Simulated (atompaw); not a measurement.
## PBE PAW (atompaw) dataset for silver, scalar-relativistic all-electron reference.

* Element: Ag
* Generator: atompaw 4.2.0.5
* Type: PAW
* Functional: PBE
* Relativity: scalar-relativistic
* Frozen core: [Ar] 3d10 4s2
* Valence charge: 17
* Reference configuration: 4p6 4d10 5s1 5p0
* Partial waves: 5s (bound): rc 2.05 bohr; 5s channel at 0.25 Ry: rc 2.05 bohr; 4p (bound): rc 1.20 bohr; 5p (bound, empty): rc 1.45 bohr; 4d (bound): rc 2.05 bohr; 4d channel at 0.35 Ry: rc 2.05 bohr
* Local potential: vpsmatchnc scheme with l = 3 at 0 Ry, radius 1.60 bohr
* Core correction: smooth core density matched at 1.30 bohr
* Augmentation charge: besselshape compensation charge, radius 1.50 bohr; PAW radius 2.05 bohr; waves and projectors: custom rrkj gramschmidtortho

All-electron outer shells of the reference configuration (PBE, scalar-relativistic, ld1.x):

```json
{"shell": "3d", "level (eV)": "-358.48", "outermost node (bohr)": "–", "outermost maximum (bohr)": "0.27"}
{"shell": "4s", "level (eV)": "-95.05", "outermost node (bohr)": "0.44", "outermost maximum (bohr)": "0.82"}
{"shell": "4p", "level (eV)": "-58.57", "outermost node (bohr)": "0.44", "outermost maximum (bohr)": "0.87"}
{"shell": "4d", "level (eV)": "-7.44", "outermost node (bohr)": "0.43", "outermost maximum (bohr)": "1.04"}
{"shell": "5s", "level (eV)": "-4.40", "outermost node (bohr)": "1.11", "outermost maximum (bohr)": "2.49"}
{"shell": "5p", "level (eV)": "-0.74", "outermost node (bohr)": "1.25", "outermost maximum (bohr)": "3.86"}
```

(1) Estimate the cutoffs (Ry, on a coarse ladder) from which the occupation-weighted sum of valence levels, in a spherical-Bessel basis at the reference potential, stays within 10 and 1 mRy of its value at 400 Ry.

(2) What does a ghost test show?

(3) Is the overlap operator S = 1 + Σ q|β⟩⟨β| positive definite (Bessel basis up to 400 Ry)?

(4) Which valence shell sets the plane-wave cutoff?

Results:

(1) 55 Ry and 100 Ry.

(2) Ghost states, extra bound levels that the all-electron valence spectrum of the same l lacks: s at -242.9 eV, s at -20.5 eV. A true bound ghost makes a file unfit for plane-wave use.

(3) Yes: its lowest eigenvalue is 0.18 (p channel).

(4) 4p: its level needs 60 Ry to come within 1 mRy, against 25 Ry for 4d.

Time and hardware: the atompaw run behind this took 3.6 s (wall time) on one thread (processor not recorded).
